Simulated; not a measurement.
Q: Fm48+, 52 electrons, occupied as [Kr] 4d10 4f6 (the NIST ground configuration). All-electron calculation, scalar-relativistic Kohn-Sham, exchange-only LDA, spin-polarised, spherical densities, point nucleus; open shells are filled with parallel spins first (spin-orbit coupling, left out, can overturn this in heavy ions). Program: a radial shooting solver on a logarithmic mesh with Libxc functionals. Some entries of the table are withheld. Estimate them.

orbital,occ.,eigenvalue (Ry),<r> (bohr),<r^2> (bohr^2)
1s down,1,-10660.84,0.01197,0.0002040
1s up,1,-10660.84,0.01197,0.0002040
2s up,1,-2187.196,0.05022,0.003015
2s down,1,-2187.146,0.05022,0.003015
2p up,3,-1785.124,0.04811,0.002844
2p down,3,-1785.076,0.04811,0.002844
3s up,1,-681.1899,0.1295,0.01923
3s down,1,-680.3727,0.1294,0.01921
3p up,3,-571.4551,0.1357,0.02137
3p down,3,-570.5670,0.1355,0.02133
3d up,5,-489.9637,0.1238,0.01787
3d down,5,-489.2525,0.1237,0.01782
4s up,1,-284.0658,0.2690,0.08151
4s down,1,-282.9167,0.2693,0.08168
4p up,3,-246.2302,(1),0.09478
4p down,3,-245.1793,(2),0.09504
4d up,5,-214.3978,0.2918,0.09749
4d down,5,-213.3562,0.2924,0.09785
4f up,6,-184.8735,(3),0.08347
4f down,0,-183.6407,(4),0.08394

A: 
(1) 4p up <r> (bohr): 0.2892
(2) 4p down <r> (bohr): 0.2896
(3) 4f up <r> (bohr): 0.2710
(4) 4f down <r> (bohr): 0.2717

The run behind this took 0.23 s (wall time) on one thread (processor not recorded).
